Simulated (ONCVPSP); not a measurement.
Pseudopotential generation for titanium (Ti): ONCV, PBE, scalar-relativistic.

The input file (ONCVPSP 4.0.1):

```
# ATOM AND REFERENCE CONFIGURATION
# atsym  z   nc   nv     iexc    psfile
  Ti 22.00    3    5        4      upf
#
#   n    l    f
    1    0    2.00
    2    0    2.00
    2    1    6.00
    3    0    2.00
    3    1    6.00
    3    2    2.00
    4    0    1.75
    4    1    0.25
#
# PSEUDOPOTENTIAL AND OPTIMIZATION
# lmax
    2
#
#   l,   rc,      ep,       ncon, nbas, qcut
    0    1.60    0.00    3    6    7.70
    1    1.90    0.00    3    8    7.40
    2    1.45    0.00    5   10   12.60
#
# LOCAL POTENTIAL
# lloc, lpopt,  rc(5),   dvloc0
    2    5    1.45    0.00
#
# VANDERBILT-KLEINMAN-BYLANDER PROJECTORs
# l, nproj, debl
    0    2    1.20
    1    2    0.90
    2    0    1.70
#
# MODEL CORE CHARGE
# icmod, fcfact, rcfact
    1    0.70    0.00
#
# LOG DERIVATIVE ANALYSIS
# epsh1, epsh2, depsh
   -4.00    5.00    0.02
#
# OUTPUT GRID
# rlmax, drl
    6.00    0.01
#
# TEST CONFIGURATIONS
# ncnf
    4
# nvcnf
#   n    l    f
    5
    3    0    2.00
    3    1    6.00
    3    2    2.00
    4    0    2.00
    4    1    0.00
#
    5
    3    0    2.00
    3    1    6.00
    3    2    2.00
    4    0    1.00
    4    1    0.00
#
    5
    3    0    2.00
    3    1    6.00
    3    2    2.00
    4    0    0.00
    4    1    0.00
#
    5
    3    0    2.00
    3    1    6.00
    3    2    0.00
    4    0    0.00
    4    1    0.00
#
```

Command:

```bash
oncvpsp.x < Ti.dat > Ti.out
```

The program printed (shortened: citation, most of the input echo, consistency checks and plot data are left out):

```
ONCVPSP  (Optimized Norm-Conservinng Vanderbilt PSeudopotential)
scalar-relativistic version 4.0.1

#   n    l    f        energy (Ha)
    1    0    2.00    -1.7894114E+02
    2    0    2.00    -1.9744480E+01
    2    1    6.00    -1.6338673E+01
    3    0    2.00    -2.3145367E+00
    3    1    6.00    -1.4409074E+00
    3    2    2.00    -1.6831860E-01
    4    0    1.75    -1.7166171E-01
    4    1    0.25    -6.0021225E-02

Reference configufation results
  iterations    23
  all-electron total energy (Ha)   -8.53536703D+02

Begin loop to  construct optimized pseudo wave functions
and semi-local pseudopoentials for all angular momenta

Calculating optimized projector #   1

 for l=   0

    Fraction of norm inside rc  0.927567
    Optimizing pswf for qcut=   7.69 a_B^-1,  ecut=  29.59 Ha
    Residual kinetic energy error=  2.37D-06 Ha

    Energy error per electron        Cutoff
         Ha          eV             Ha
         0.01000     0.27211       12.93
         0.00100     0.02721       19.00
         0.00010     0.00272       23.26
         0.00001     0.00027       26.70

Calculating optimized projector #   2

 for l=   0

    Fraction of norm inside rc  0.040978
    Optimizing pswf for qcut=   7.69 a_B^-1,  ecut=  29.59 Ha
    Residual kinetic energy error=  7.28D-07 Ha

    Energy error per electron        Cutoff
         Ha          eV             Ha
         0.01000     0.27211        4.48
         0.00100     0.02721       15.69
         0.00010     0.00272       21.62
         0.00001     0.00027       25.55

Calculating optimized projector #   1

 for l=   1

    Fraction of norm inside rc  0.948416
    Optimizing pswf for qcut=   7.39 a_B^-1,  ecut=  27.31 Ha
    Residual kinetic energy error=  1.71D-07 Ha

    Energy error per electron        Cutoff
         Ha          eV             Ha
         0.01000     0.27211       13.87
         0.00100     0.02721       17.79
         0.00010     0.00272       21.02
         0.00001     0.00027       23.46

Calculating optimized projector #   2

 for l=   1

    Fraction of norm inside rc  0.027276
    Optimizing pswf for qcut=   7.39 a_B^-1,  ecut=  27.31 Ha
    Residual kinetic energy error=  3.82D-08 Ha

    Energy error per electron        Cutoff
         Ha          eV             Ha
         0.01000     0.27211        8.59
         0.00100     0.02721       13.51
         0.00010     0.00272       17.78
         0.00001     0.00027       21.33

Calculating optimized projector #   1

 for l=   2

    Fraction of norm inside rc  0.541327
    Optimizing pswf for qcut=  12.61 a_B^-1,  ecut=  79.52 Ha
    Residual kinetic energy error=  9.32D-08 Ha

    Energy error per electron        Cutoff
         Ha          eV             Ha
         0.01000     0.27211       39.82
         0.00100     0.02721       50.77
         0.00010     0.00272       59.44
         0.00001     0.00027       66.79

Construct Vanderbilt / Kleinmman-Bylander projectors

B matrix Hermiticity error, ll=   0
   1   2    1.3671E-04

  Orthonormal projector coefficients  1.6316E+01  3.5029E+00

B matrix Hermiticity error, ll=   1
   1   2    5.4107E-05

  Orthonormal projector coefficients  7.4612E+00 -1.8836E+00

Model core correction analysis
  based on d2Exc/dn_idn_j

d2excae - all-electron derivatives

   -4.179420D-02   -3.806664D-02   -2.407851D-02   -1.830828D-03
   -9.231322D-04
   -3.810471D-02   -3.585914D-02   -2.357696D-02   -1.709917D-03
   -8.085861D-04
   -2.432586D-02   -2.386443D-02   -1.830695D-02   -1.389975D-03
   -4.744173D-04
   -2.126212D-03   -2.137786D-03   -1.941955D-03   -3.379068D-04
   -7.048107D-05
   -1.015009D-03   -9.456193D-04   -6.721122D-04   -1.016802D-04
   -3.308809D-05

d2excps - pseudofunction derivatives with no core correction

   -4.666909D-02   -3.904159D-02   -2.603927D-02   -2.346545D-03
   -1.033953D-03
   -3.908019D-02   -3.731189D-02   -2.586665D-02   -1.770258D-03
   -8.737510D-04
   -2.628671D-02   -2.615417D-02   -1.966569D-02   -1.496792D-03
   -5.674415D-04
   -2.642280D-03   -2.198136D-03   -2.048898D-03   -3.723755D-04
   -7.499783D-05
   -1.125874D-03   -1.010792D-03   -7.651837D-04   -1.062008D-04
   -3.604166D-05

rms 2nd derivative error    1.391581E-03

Polynomial model core charge

d2excps - pseudofunction derivatives with core correction

   -3.827903D-02   -3.655244D-02   -2.484949D-02   -1.656185D-03
   -9.032833D-04
   -3.659005D-02   -3.623391D-02   -2.521392D-02   -1.550807D-03
   -8.100046D-04
   -2.509660D-02   -2.550141D-02   -1.922419D-02   -1.392115D-03
   -5.300771D-04
   -1.951528D-03   -1.978659D-03   -1.944203D-03   -3.171180D-04
   -6.431356D-05
   -9.951420D-04   -9.470370D-04   -7.278133D-04   -9.551601D-05
   -3.275749D-05

rms 2nd derivative error    9.918105E-04

Pseudoatom total energy  -58.224190

Diagnostic tests using Vanderbilt-Kleinman-Bylander pseudopotentials
  1 or more projectors used as specified by nproj input data

   l    rcore       rmatch      e in        delta e   norm test  slope test

   0   1.6009558   1.6495643  -2.3145367   0.0000029   1.0001074   1.0001033
   0   1.6009558   1.6495643  -0.1716617   0.0000033   1.0000393   1.0000267

   1   1.9042361   1.9620528  -1.4409074  -0.0000051   1.0001018   1.0000988
   1   1.9042361   1.9620528  -0.0600212   0.0000012   1.0000245   1.0000214

   2   1.4548280   1.4989997  -0.1683186   0.0000009   1.0000018   1.0000002

 Testing for bound ghosts
   n   l    E NL Schr. Eq   E Basis Diag.   E Cutoff

   1   0       -2.314534       -2.314364     49.98
   2   0       -0.171658       -0.074142     49.98

   2   1       -1.440913       -1.440903     83.92
   3   1       -0.060020        0.029932     83.92

 Testing for highly-localized positive-energy ghosts
       l    <radius>/rc     E Basis Diag.   E Cutoff

       0        0.768492        9.452125     49.98  WARNING - GHOST(+)

Test configuration 0

   n   l     f        eae           eps        diff
   1   0  2.0000 -178.94113999
   2   0  2.0000  -19.74448044
   2   1  6.0000  -16.33867315
   3   0  2.0000   -2.31453673   -2.31453384    2.89D-06
   3   1  6.0000   -1.44090738   -1.44091252   -5.14D-06
   3   2  2.0000   -0.16831860   -0.16831766    9.41D-07
   4   0  1.7500   -0.17166171   -0.17165841    3.30D-06
   4   1  0.2500   -0.06002123   -0.06001998    1.24D-06

    Total energies and differences
      AE_ref= -8.53536703D+02  AE_tst= -8.53536703D+02  dif=  0.00D+00
      PS_ref= -5.82241898D+01  PS_tst= -5.82241898D+01  dif= -2.77D-13
      PSP excitation error=  2.77D-13

Test configuration 1

   n   l     f        eae           eps        diff
   1   0  2.0000 -178.92814636
   2   0  2.0000  -19.73206107
   2   1  6.0000  -16.32622220
   3   0  2.0000   -2.30174004   -2.30167246    6.76D-05
   3   1  6.0000   -1.42810959   -1.42808017    2.94D-05
   3   2  2.0000   -0.15651097   -0.15649752    1.35D-05
   4   0  2.0000   -0.16415853   -0.16415520    3.33D-06

    Total energies and differences
      AE_ref= -8.53536703D+02  AE_tst= -8.53564434D+02  dif= -2.77D-02
      PS_ref= -5.82241898D+01  PS_tst= -5.82519221D+01  dif= -2.77D-02
      PSP excitation error=  1.24D-06

Test configuration 2

   n   l     f        eae           eps        diff
   1   0  2.0000 -179.19977875
   2   0  2.0000  -19.99822907
   2   1  6.0000  -16.59286259
   3   0  2.0000   -2.56945398   -2.56961367   -1.60D-04
   3   1  6.0000   -1.69605428   -1.69614470   -9.04D-05
   3   2  2.0000   -0.41776036   -0.41783780   -7.74D-05
   4   0  1.0000   -0.38038938   -0.38038853    8.58D-07

    Total energies and differences
      AE_ref= -8.53536703D+02  AE_tst= -8.53294436D+02  dif=  2.42D-01
      PS_ref= -5.82241898D+01  PS_tst= -5.79819074D+01  dif=  2.42D-01
      PSP excitation error= -1.52D-05

Test configuration 3

   n   l     f        eae           eps        diff
   1   0  2.0000 -179.52514372
   2   0  2.0000  -20.31618171
   2   1  6.0000  -16.91144416
   3   0  2.0000   -2.88664728   -2.88740615   -7.59D-04
   3   1  6.0000   -2.01257144   -2.01294911   -3.78D-04
   3   2  2.0000   -0.72322626   -0.72353271   -3.06D-04

    Total energies and differences
      AE_ref= -8.53536703D+02  AE_tst= -8.52795674D+02  dif=  7.41D-01
      PS_ref= -5.82241898D+01  PS_tst= -5.74830908D+01  dif=  7.41D-01
      PSP excitation error= -7.03D-05

Test configuration 4

psatom: WARNING lschvkbb convergence error n,l,iter=   3   2   3
ea(ii),et,emin,emax -1.683177E-01 -1.851494E-01 -1.851494E-01 -1.851494E-01
run_config: WARNING for fully non-local PS atom, stg. 1
 WARNING no output for configuration 5
```

The run took about 2.5 s on one core of a shared server CPU.
